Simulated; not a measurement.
Results of a calculation; reference values are marked as such.
Lr4+, configuration [Rn] 5f13 (the NIST ground configuration).

Code: a radial shooting solver on a logarithmic mesh with Libxc functionals. Model: scalar-relativistic Kohn-Sham, BLYP, spin-polarised, spherical densities, finite nucleus; open shells are filled with parallel spins first (spin-orbit coupling, left out, can overturn this in heavy ions); Fermi nuclear charge, rms radius 5.95 fm (estimated from 0.836 A^(1/3) + 0.57 fm).

Energy parts (eV):
part                       energy
total                 -1020161.26
kinetic                1268171.98
electron-nucleus      -2641287.26
Hartree                 368789.14
exchange-correlation    -15835.12

Orbitals (lengths in bohr, moments of r in powers of bohr; r(max) is where P^2 peaks):
orbital	occ.	eigenvalue (eV)	r(max)	<r>	<r^4>	<1/r>
1s up	1	-153803.9	0.006493	0.01143	1.044e-07	153.0
1s down	1	-153803.9	0.006493	0.01143	1.044e-07	153.0
2s up	1	-30131.13	0.04015	0.04790	0.00001344	36.15
2s down	1	-30131.12	0.04015	0.04790	0.00001344	36.15
2p up	3	-23877.47	0.03566	0.04633	0.00001403	27.99
2p down	3	-23877.46	0.03566	0.04633	0.00001403	27.99
3s up	1	-7904.710	0.1147	0.1241	0.0004733	13.14
3s down	1	-7904.537	0.1147	0.1241	0.0004733	13.14
3p up	3	-6211.522	0.1206	0.1312	0.0006257	10.90
3p down	3	-6211.335	0.1206	0.1312	0.0006257	10.90
3d up	5	-4993.120	0.09920	0.1201	0.0004929	9.953
3d down	5	-4992.970	0.09920	0.1201	0.0004929	9.953
4s up	1	-2172.870	0.2543	0.2658	0.009061	5.762
4s down	1	-2172.759	0.2543	0.2658	0.009061	5.762
4p up	3	-1622.579	0.2777	0.2917	0.01350	4.888
4p down	3	-1622.488	0.2777	0.2917	0.01350	4.888
4d up	5	-1158.245	0.2801	0.3012	0.01650	4.402
4d down	5	-1158.142	0.2801	0.3012	0.01650	4.402
4f up	7	-697.8596	0.2384	0.2897	0.01619	4.060
4f down	7	-697.6949	0.2384	0.2897	0.01619	4.060
5s up	1	-542.5958	0.5142	0.5351	0.1426	2.687
5s down	1	-542.1008	0.5141	0.5349	0.1425	2.688
5p up	3	-364.2850	0.5787	0.6098	0.2469	2.262
5p down	3	-363.6663	0.5785	0.6097	0.2467	2.263
5d up	5	-202.6953	0.6424	0.7002	0.4622	1.908
5d down	5	-202.0093	0.6422	0.7001	0.4623	1.908
5f up	7	-55.2201	0.7577	0.9509	2.215	1.384
5f down	6	-54.5788	0.7577	0.9533	2.253	1.382
6s up	1	-113.2507	1.065	1.156	3.167	1.155
6s down	1	-112.7267	1.065	1.158	3.186	1.153
6p up	3	-70.5516	1.293	1.444	7.989	0.8957
6p down	3	-70.1985	1.295	1.447	8.066	0.8933
6d up	0	-36.0256	1.763	2.061	35.29	0.6090
6d down	0	-35.8713	1.769	2.068	35.77	0.6065
7s up	0	-36.0497	2.446	2.625	80.02	0.4828
7s down	0	-35.9672	2.451	2.630	80.58	0.4819
7p up	0	-26.4128	3.065	3.236	185.1	0.3916
7p down	0	-26.3569	3.070	3.241	186.4	0.3911

The highest occupied level is 5f down at -54.579 eV. The electron density at the nucleus is 1.783e+07 e/bohr^3 (large components only). Spin moment in Bohr magnetons: 1. For comparison, the ionisation energy in NIST's Atomic Spectra Database is 56 eV (theoretical). In exact Kohn-Sham theory the highest level is minus the ionisation energy, but local and semilocal functionals leave it too shallow, through self-interaction and a potential that decays too fast; potentials with the right tail come closer. The density falls to 0.001 e/bohr^3 at r = 3.08 bohr. The spin density at the nucleus is -4.73 e/bohr^3 (1s 0.01, 2s -1.12, 3s -7.65, 4s 7.14, 5s -22.44, 6s 19.33).

Run time: the calculation behind this took 0.41 s on one thread (processor not recorded).
